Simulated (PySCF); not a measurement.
The dipole of `C#CC[C@@H]1C[SiH2]C=C[S@@]1=O` from its density and from atomic charges.

Coordinates (GFN2-xTB, Å) and charges (e) from the PBE0/pcSseg-1 density (PySCF):

| atom | x | y | z | Mulliken | IAO | Hirshfeld | ESP-fitted |
| --- | --- | --- | --- | --- | --- | --- | --- |
| C1 | 3.585 | -0.130 | -1.489 | -0.3738 | -0.2474 | -0.1176 | -0.5337 |
| C2 | 2.751 | -0.602 | -0.773 | +0.1754 | -0.0262 | -0.0352 | +0.1288 |
| C3 | 1.707 | -1.151 | 0.069 | -0.0595 | -0.2779 | -0.0593 | -0.3182 |
| C4 | 0.353 | -0.524 | -0.262 | -0.4763 | -0.2092 | -0.0281 | +0.2822 |
| C5 | 0.269 | 0.957 | 0.023 | -0.4293 | -0.5424 | -0.1651 | -0.6490 |
| Si6 | -1.510 | 1.522 | 0.500 | +0.7970 | +0.7618 | +0.2993 | +0.7027 |
| C7 | -2.644 | 0.250 | -0.336 | -0.3478 | -0.3806 | -0.1163 | -0.3890 |
| C8 | -2.296 | -1.019 | -0.272 | -0.2424 | -0.3177 | -0.0734 | +0.0138 |
| S9 | -0.915 | -1.363 | 0.831 | +0.6535 | +1.0312 | +0.3413 | +0.1427 |
| O10 | -1.119 | -0.331 | 1.878 | -0.6249 | -0.8548 | -0.2857 | -0.3718 |
| H11 | 4.329 | 0.276 | -2.106 | +0.0418 | +0.2021 | +0.0921 | +0.3369 |
| H12 | 1.665 | -2.236 | -0.077 | +0.1626 | +0.1648 | +0.0509 | +0.1241 |
| H13 | 1.950 | -0.956 | 1.119 | +0.1658 | +0.1691 | +0.0573 | +0.1782 |
| H14 | 0.072 | -0.757 | -1.291 | +0.1716 | +0.1543 | +0.0394 | +0.0511 |
| H15 | 0.933 | 1.199 | 0.851 | +0.1547 | +0.1569 | +0.0401 | +0.1918 |
| H16 | 0.628 | 1.507 | -0.845 | +0.1695 | +0.1678 | +0.0442 | +0.1940 |
| H17 | -1.805 | 1.973 | 1.849 | -0.0604 | -0.1082 | -0.0780 | -0.1374 |
| H18 | -1.731 | 2.702 | -0.380 | -0.1419 | -0.1796 | -0.1176 | -0.2288 |
| H19 | -3.479 | 0.562 | -0.945 | +0.1395 | +0.1730 | +0.0588 | +0.1760 |
| H20 | -2.749 | -1.868 | -0.757 | +0.1248 | +0.1630 | +0.0533 | +0.1056 |

Task: Form Σ q r in debye for every column and set it beside the full dipole.

Result: The full density gives (0.47, -1.85, -2.50) D, 3.15 D in size; dipole vectors point from the negative to the positive end.

| scheme | μx | μy | μz | size (D) | share of the full size (%) | angle to the full dipole (°) |
| --- | --- | --- | --- | --- | --- | --- |
| Mulliken | -1.46 | -1.52 | 0.24 | 2.13 | 68 | 77 |
| IAO | 0.69 | -4.00 | -2.96 | 5.02 | 159 | 17 |
| Hirshfeld | 0.07 | -2.42 | -1.08 | 2.65 | 84 | 30 |
| ESP-fitted | 0.49 | -1.84 | -2.48 | 3.13 | 99 | 1 |

Task: Which set comes closest?

Result: Length of the difference vector: ESP-fitted 0.03 D, Hirshfeld 1.58 D, IAO 2.21 D, Mulliken 3.38 D. Closest: ESP-fitted. ESP charges are fitted to the potential around the molecule, whose slowest-falling term is the dipole's. 

Task: What is left for the Hirshfeld atoms' own dipoles?

Result: The Hirshfeld atoms' densities add up to the full density, so μ = Σ q r + Σ (atomic dipoles). The atomic dipoles sum to (0.47, -1.85, -2.50) − (0.07, -2.42, -1.08) = (0.40, 0.57, -1.42) D, 1.58 D in size.

Task: With the origin at the mean of the coordinates, (0.000, 0.001, -0.121) Å, which are the largest single terms, by size, of the IAO dipole along the direction of the full one?

Result: O10 +6.41, Si6 -5.90, C1 -2.02, H11 +2.00, C5 +1.66 D; all 20 atoms together +4.80 D. The single terms depend on the origin, their sum doesn't.

Task: Give the size of the full dipole in other units.

Result: 3.15 D = 1.239 au = 0.655 e·Å = 10.50 × 10⁻³⁰ C·m.

The structure is a single GFN2-xTB conformer in the gas phase; no vibrational or solvent corrections.

The run behind these numbers computed NMR shieldings as well. On Arm Neoverse V1, one thread, shared host with 32 logical CPUs at a one-minute load of 21, this took 65 s and 1.1 GiB of memory at its peak.
